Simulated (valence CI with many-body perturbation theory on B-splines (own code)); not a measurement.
## E1 line list for Bh⁷⁵⁺

Level of theory: valence CI with perturbative core correlation (CI+MBPT): four valence electrons over a frozen Dirac-Fock core [Ar] 3d10, radial functions for each j: 11 s, 11 p, 9 d, 7 f, 5 g, 2 h, 1 i, with the one-electron correlation potential Σ1, the two-electron term Σ2, the three-electron term Σ3, Breit, model QED; selected CI, second order for the rest (own B-spline code, finite nucleus).

The last digits are not significant, and no measured levels were compared; by estimate large intervals hold to a few tenths of a per cent, small ones and those within an open d or f shell to about a per cent.

Lines 51 to 100 of 268 in falling wavelength, among levels below 2152.2 eV, chosen from the strongest by gf and those to the six lowest levels. Wavelengths and rates use the calculated energies. Electric multipoles are in the length gauge, E1 and E2 with the static RPA response of the core. Weak lines are less certain than strong ones. Lines between different terms over intervals too small for the method are left out, as are lines whose strength nearly cancels. The highest levels of a list are the least certain.

Levels are named by their leading jj configuration (3d3/2^4 stands for four electrons in 3d with j = 3/2), which in mixed levels can hold well under half, so a name can repeat and another be missing. Letters in brackets count levels of one name in rising energy.

| λ vac (nm) | Upper | Lower | A (s⁻¹) | S (a.u.) |
| --- | --- | --- | --- | --- |
| 5.669 | (4s 4p1/2^2 4p3/2) J=1 | (4s^2 4p1/2 4p3/2) J=1 | 3.66e+10 | 9.86e-03 |
| 5.603 | (4p1/2^2 4p3/2 4d3/2) J=3 | (4s 4p1/2 4p3/2 4d3/2) J=4 | 1.60e+11 | 9.73e-02 |
| 5.537 | (4p1/2^2 4p3/2 4d3/2) J=2 | (4s 4p1/2 4p3/2 4d3/2) J=3 [a] | 1.08e+11 | 4.51e-02 |
| 5.507 | (4p1/2^2 4p3/2^2) J=2 | (4s 4p1/2^2 4f5/2) J=3 | 4.63e+10 | 1.91e-02 |
| 5.295 | (4p1/2^2 4p3/2^2) J=2 | (4s 4p1/2 4p3/2^2) J=2 [a] | 4.18e+10 | 1.53e-02 |
| 5.181 | (4p1/2^2 4p3/2 4d3/2) J=1 | (4s 4p1/2 4p3/2 4d3/2) J=2 [a] | 1.04e+11 | 2.14e-02 |
| 4.882 | (4s 4p1/2^2 4d3/2) J=1 | (4s 4p1/2^2 4p3/2) J=1 | 6.66e+10 | 1.15e-02 |
| 4.749 | (4s 4p1/2^2 4d3/2) J=2 | (4s 4p1/2^2 4p3/2) J=1 | 1.40e+10 | 3.71e-03 |
| 4.727 | (4s 4p1/2 4p3/2 4d3/2) J=2 [b] | (4s 4p1/2 4p3/2^2) J=2 [b] | 6.17e+10 | 1.61e-02 |
| 4.653 | (4p1/2^2 4p3/2 4d3/2) J=2 | (4p1/2^2 4p3/2^2) J=2 | 7.05e+10 | 1.75e-02 |
| 4.620 | (4s^2 4p1/2 4d3/2) J=2 | (4s^2 4p1/2 4p3/2) J=2 | 5.99e+10 | 1.46e-02 |
| 4.509 | (4s^2 4p1/2 4d3/2) J=2 | (4s^2 4p1/2 4p3/2) J=1 | 3.88e+09 | 8.77e-04 |
| 4.474 | (4p1/2^2 4p3/2 4d3/2) J=1 | (4p1/2^2 4p3/2^2) J=2 | 8.48e+10 | 1.12e-02 |
| 4.473 | (4s 4p1/2^2 4d3/2) J=1 | (4s 4p1/2^2 4p3/2) J=2 | 1.95e+10 | 2.59e-03 |
| 4.361 | (4s 4p1/2^2 4d3/2) J=2 | (4s 4p1/2^2 4p3/2) J=2 | 7.10e+10 | 1.45e-02 |
| 4.111 | (4s^2 4p1/2 4d3/2) J=1 | (4s^2 4p1/2 4p3/2) J=2 | 1.96e+07 | 2.02e-06 |
| 4.022 | (4s^2 4p1/2 4d3/2) J=1 | (4s^2 4p1/2 4p3/2) J=1 | 4.39e+10 | 4.23e-03 |
| 3.697 | (4s 4p1/2^2 4f7/2) J=3 | (4s 4p1/2^2 4d5/2) J=2 | 5.81e+11 | 1.02e-01 |
| 3.665 | (4s^2 4p1/2 4f7/2) J=3 | (4s^2 4p1/2 4d5/2) J=3 | 5.52e+10 | 9.40e-03 |
| 3.658 | (4s^2 4p1/2 4f7/2) J=4 | (4s^2 4p1/2 4d5/2) J=3 | 5.89e+11 | 1.28e-01 |
| 3.641 | (4s^2 4p1/2 4f7/2) J=3 | (4s^2 4p1/2 4d5/2) J=2 | 6.97e+11 | 1.16e-01 |
| 3.622 | (4s 4p1/2^2 4f7/2) J=4 | (4s 4p1/2^2 4d5/2) J=3 | 5.34e+11 | 1.13e-01 |
| 3.580 | (4s 4p1/2^2 4d5/2) J=3 | (4s^2 4p1/2 4d3/2) J=2 | 4.71e+08 | 7.47e-05 |
| 3.444 | (4s 4p1/2^2 4d5/2) J=2 | (4s^2 4p1/2 4d3/2) J=2 | 1.88e+09 | 1.90e-04 |
| 3.118 | (4s 4p1/2 4p3/2 4d5/2) J=1 [a] | (4s 4p1/2 4p3/2^2) J=1 [b] | 2.86e+11 | 1.28e-02 |
| 3.068 | (4s 4p1/2 4p3/2 4d5/2) J=2 [b] | (4s 4p1/2 4p3/2^2) J=2 [b] | 5.79e+11 | 4.12e-02 |
| 3.056 | (4s 4p1/2 4p3/2 4d5/2) J=2 [b] | (4s 4p1/2 4p3/2^2) J=1 [a] | 1.79e+11 | 1.26e-02 |
| 3.010 | (4s 4p1/2 4p3/2 4d5/2) J=3 [a] | (4s 4p1/2 4p3/2^2) J=3 | 7.94e+10 | 7.48e-03 |
| 3.009 | (4s 4p1/2 4p3/2 4d5/2) J=1 [b] | (4s 4p1/2 4p3/2^2) J=1 [b] | 3.45e+11 | 1.39e-02 |
| 2.992 | (4s 4p1/2 4p3/2 4d5/2) J=1 [b] | (4s 4p1/2 4p3/2^2) J=2 [b] | 2.63e+11 | 1.04e-02 |
| 2.987 | (4s^2 4p3/2 4d5/2) J=2 | (4s^2 4p3/2^2) J=2 | 7.79e+11 | 5.12e-02 |
| 2.981 | (4s 4p1/2 4p3/2 4d5/2) J=1 [a] | (4s 4p1/2 4p3/2^2) J=0 | 5.83e+11 | 2.29e-02 |
| 2.979 | (4s 4p1/2^2 4d5/2) J=2 | (4s 4p1/2^2 4p3/2) J=1 | 1.37e+12 | 8.95e-02 |
| 2.968 | (4s^2 4p1/2 4f5/2) J=2 | (4s^2 4p1/2 4d3/2) J=1 | 5.85e+11 | 3.78e-02 |
| 2.959 | (4s 4p1/2 4p3/2 4d5/2) J=3 [b] | (4s 4p1/2 4p3/2^2) J=3 | 7.32e+11 | 6.55e-02 |
| 2.942 | (4s^2 4p1/2 4d5/2) J=2 | (4s^2 4p1/2 4p3/2) J=2 | 2.30e+11 | 1.44e-02 |
| 2.936 | (4s 4p1/2 4p3/2 4d5/2) J=1 [c] | (4s 4p1/2 4p3/2^2) J=1 [b] | 3.48e+11 | 1.30e-02 |
| 2.934 | (4s 4p1/2 4p3/2 4d5/2) J=2 [a] | (4s 4p1/2 4p3/2^2) J=2 [a] | 1.12e+12 | 6.98e-02 |
| 2.933 | (4s 4p1/2 4p3/2 4d5/2) J=0 | (4s 4p1/2 4p3/2^2) J=1 [b] | 1.66e+12 | 2.06e-02 |
| 2.929 | (4s 4p1/2 4p3/2 4d5/2) J=4 [b] | (4s 4p1/2 4p3/2^2) J=3 | 6.69e+11 | 7.46e-02 |
| 2.926 | (4s^2 4p1/2 4d5/2) J=3 | (4s^2 4p1/2 4p3/2) J=2 | 1.60e+12 | 1.38e-01 |
| 2.921 | (4s 4p1/2 4p3/2 4d5/2) J=2 [c] | (4s 4p1/2 4p3/2^2) J=1 [b] | 3.04e+11 | 1.87e-02 |
| 2.916 | (4s 4p1/2 4p3/2 4d5/2) J=2 [b] | (4s 4p1/2 4p3/2^2) J=3 | 2.34e+11 | 1.43e-02 |
| 2.912 | (4s 4p1/2^2 4d5/2) J=3 | (4s 4p1/2^2 4p3/2) J=2 | 1.52e+12 | 1.29e-01 |
| 2.909 | (4s 4p1/2 4p3/2 4d5/2) J=1 [c] | (4s 4p1/2 4p3/2^2) J=1 [a] | 1.54e+12 | 5.63e-02 |
| 2.906 | (4s 4p1/2 4p3/2 4d5/2) J=0 | (4s 4p1/2 4p3/2^2) J=1 [a] | 6.69e+11 | 8.11e-03 |
| 2.906 | (4s^2 4p3/2 4d5/2) J=2 | (4s^2 4p1/2 4f5/2) J=2 | 4.14e+11 | 2.51e-02 |
| 2.905 | (4s 4p1/2 4p3/2 4d5/2) J=2 [c] | (4s 4p1/2 4p3/2^2) J=2 [b] | 3.31e+11 | 2.00e-02 |
| 2.898 | (4s^2 4p3/2 4d5/2) J=1 | (4s^2 4p3/2^2) J=0 | 1.89e+12 | 6.79e-02 |
| 2.896 | (4s^2 4p1/2 4d5/2) J=2 | (4s^2 4p1/2 4p3/2) J=1 | 1.72e+12 | 1.03e-01 |

Run time: the run behind this took 5.2 min of wall time on one thread of Intel Xeon Platinum 8488C (Sapphire Rapids). The host was shared, so the time is rough.
